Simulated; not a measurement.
Reaction (atomization): `[BH2][Zn][NH2]` → B• + 4 H• + N• + Zn (atom)

Isolated molecules relaxed with PBE0-D4/def2-TZVP; ΔE leaves out vibrations. CCSD(T)/CBS adds triple-zeta CCSD(T) − MP2 to the extrapolated MP2 energy (def2 sets, frozen cores). This one scheme is used for every species, atoms too. Functionals use def2-TZVPP. No spin–orbit coupling; open shells (•) take unrestricted orbitals. Spin–orbit coupling would lower the free atoms: a little for B. Scalar relativity is left out up to krypton. Each species was taken in one conformer, which may not be the lowest.

`[BH2][Zn][NH2]`:

```xyz
7

B    -0.364    1.701    0.813
Zn    0.027   -0.102   -0.045
N     0.387   -1.714   -0.794
H     0.232    2.698    0.516
H    -1.209    1.845    1.652
H     1.051   -1.868   -1.535
H    -0.125   -2.561   -0.608
```

```tsv
level	ΔE (eV)
B2PLYP	19.78
revPBE	19.48
r2SCANh	19.95
CCSD(T)/def2-SVP	18.34
```

Q: What does CCSD(T)/CBS give? (Estimate.)

A: The calculation gave: +19.88 eV. The listed levels differ from it by -0.10, -0.40, 0.07, -1.54 eV.

Largest T1 diagnostic among the species: 0.017.

At CCSD(T), def2-SVP lies −1.54 eV from the extrapolated value and def2-TZVPP −0.59 eV: correlation converges slowly with the basis, and small sets miss more of it in the bonded molecule than in its fragments. From r2SCAN to r2SCAN0 (25 % exact exchange), in def2-TZVPP and without D4, ΔE moves by −0.37 eV: exact exchange takes away binding that semilocal exchange gives to molecules.

For atomizations the MP2-based limit and the directly extrapolated one differ by several kJ/mol either way, and by 10 to 25 for some Ge, Se and Sn compounds, so smaller differences from it don't rank the levels.

Wall-clock times of runs on species here (7 atoms): PBE0-D4/def2-TZVPP single point, 2.8 s; PBE0-D4/def2-TZVP relaxation, 24 s; PBE0-D4/def2-TZVP vibrational analysis, 79 s. They ran on 2 threads of Arm Neoverse V1. The hosts were shared with other jobs. The program was a development build.
